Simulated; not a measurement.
## Relaxing a trial structure of C5H11Ga

The starting geometry of this gas-phase singlet was optimised with GFN2-xTB.

```xyz
17

C    -0.2264    1.4328    0.1215
C     0.0417   -0.0598    0.3321
C     0.9868   -0.2901    1.5234
C     2.4300    0.1300    1.2802
C     0.5563   -0.7448   -0.9472
Ga    1.4431   -2.6986   -0.6873
H    -0.9609    1.5713   -0.6698
H     0.6837    1.9519   -0.1719
H    -0.6111    1.8954    1.0302
H    -0.9148   -0.5278    0.6062
H     0.9726   -1.3653    1.7653
H     0.5998    0.2458    2.3943
H     3.0304   -0.0464    2.1710
H     2.4902    1.1852    1.0318
H     2.8597   -0.4439    0.4544
H    -0.2817   -0.7601   -1.6676
H     1.2980   -0.0714   -1.4176
```

**Question.** Where would you expect an optimisation with r2SCAN-D4/def2-SVP to take it?

**Answer.** It keeps its bonds.

The energy falls by 0.11 eV over 11 steps:

```
step  E − E(last) (eV)
   1             0.114
   2             0.009
   3             0.002
   4             0.002
   5             0.001
   7             0.000
   8             0.000
   9             0.000
  10             0.000
  11             0.000
```

Final geometry (Å):

```yaml
atoms:
  - { symbol: C, position_ang: [-0.2379, 1.4157, 0.1143] }
  - { symbol: C, position_ang: [0.0558, -0.0724, 0.3274] }
  - { symbol: C, position_ang: [1.0169, -0.3041, 1.5126] }
  - { symbol: C, position_ang: [2.4481, 0.1838, 1.3082] }
  - { symbol: C, position_ang: [0.5475, -0.7635, -0.9575] }
  - { symbol: Ga, position_ang: [1.1184, -2.7158, -0.7366] }
  - { symbol: H, position_ang: [-0.9986, 1.5547, -0.6705] }
  - { symbol: H, position_ang: [0.6652, 1.9590, -0.2104] }
  - { symbol: H, position_ang: [-0.6098, 1.8966, 1.0359] }
  - { symbol: H, position_ang: [-0.9013, -0.5496, 0.6183] }
  - { symbol: H, position_ang: [1.0378, -1.3899, 1.7436] }
  - { symbol: H, position_ang: [0.5946, 0.1753, 2.4147] }
  - { symbol: H, position_ang: [3.0584, 0.0026, 2.2068] }
  - { symbol: H, position_ang: [2.4853, 1.2647, 1.0984] }
  - { symbol: H, position_ang: [2.9449, -0.3299, 0.4682] }
  - { symbol: H, position_ang: [-0.2384, -0.7133, -1.7391] }
  - { symbol: H, position_ang: [1.4104, -0.2098, -1.3852] }
```

No frequencies were run, so the end isn't proven a minimum. Run with an electronic-structure code, 32 s on 4 threads of Arm Neoverse V1, on a shared host.
